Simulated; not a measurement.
C2H8BNO2, SMILES `COB(N)OC`, 14 atoms. The species carries charge 0 and has multiplicity 1. All runs use 8 threads of an Arm Neoverse V1 on a shared host. Correlated methods freeze the cores.

How many basis functions does each run have, and how long does it take? RHF-CCSD(T)/def2-SVP energy; RKS ωB97M-V/def2-QZVPP energy; RKS revPBE-D4/def2-TZVPP energy; RKS PBE0-D4/def2-SVP energy; RHF-MP2/def2-QZVPP energy; RKS PBE-D4/def2-TZVPP energy and forces; RKS r2SCAN0-D4/def2-TZVPP energy; RKS PBE0-D4/def2-TZVP relaxation (35 steps); RKS CAM-B3LYP-D4/def2-TZVPP energy; RKS ωB97M-V/def2-SVP energy; RKS PBE0-D4/def2-TZVP frequencies; RHF-CCSD(T)/def2-TZVPP energy. (An estimate is asked.)

The program gave: Other jobs shared the machine, so times are rough.

```tsv
level	job	functions	wall time	peak host memory (GiB)
RKS PBE0-D4/def2-SVP	energy	124	0.75 s	0.6
RKS revPBE-D4/def2-TZVPP	energy	298	1.4 s	0.4
RKS PBE-D4/def2-TZVPP	energy and forces	298	1.9 s	0.41
RKS CAM-B3LYP-D4/def2-TZVPP	energy	298	2.4 s	0.88
RKS ωB97M-V/def2-SVP	energy	124	2.9 s	0.6
RKS r2SCAN0-D4/def2-TZVPP	energy	298	3.6 s	0.8
RHF-CCSD(T)/def2-SVP	energy	124	8 s	0.86
RKS ωB97M-V/def2-QZVPP	energy	582	13 s	2.7
RHF-MP2/def2-QZVPP	energy	582	20 s	4.7
RKS PBE0-D4/def2-TZVP	relaxation (35 steps)	234	76 s	0.68
RKS PBE0-D4/def2-TZVP	frequencies	234	2.2 min	0.68
RHF-CCSD(T)/def2-TZVPP	energy	298	4.2 min	10
```
